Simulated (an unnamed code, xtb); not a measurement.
One start, two levels: WOF4, start shape: square pyramidal, O at the apex, trans F/F, F/F.

```xyz
6

W     -0.0116    -0.0246    -0.0259
O      0.6087     1.2903     1.3581
F     -0.2599     1.2252    -1.7481
F     -2.1391     0.0446     0.2158
F     -0.0387    -1.8580     1.0820
F      1.8406    -0.6774    -0.8819
```
Charge 0, spin multiplicity 1.

With GFN2-xTB in xtb the first stationary point (minimum) lies 278.7 kJ/mol below the start; the intended bonds are there, in a shape that is distorted square pyramidal, O at the apex; point group C4v.

Task: What does PBE0/def2-TZVP with def2 ECPs, restricted as run in the unnamed code give from the same start?

Result: The same connectivity: the first stationary point (minimum) lies 640.9 kJ/mol below the start; the intended bonds are there, in a shape that is square pyramidal, O at the apex; point group C4v.
Bonds (Å): W1–O2 1.671, W1–F3 1.848, W1–F4 1.848, W1–F5 1.848, W1–F6 1.848; angles (°): O2–W1–F3 105.1, O2–W1–F4 105.1, O2–W1–F5 105.1, O2–W1–F6 105.1, F3–W1–F4 86.1, F3–W1–F5 149.8, F3–W1–F6 86.1, F4–W1–F5 86.1, F4–W1–F6 149.8, F5–W1–F6 86.1. Spin–orbit coupling is left out, which matters for heavy atoms. Bonds are judged by distance (1.2 times the sum of covalent radii, 1.32 for bridging hydrogen, 1.5 where pieces are held stiffly; atoms across a flat four-ring of two O, N, S or halogen bridges, and doubly bridged s-block atoms, are not joined).
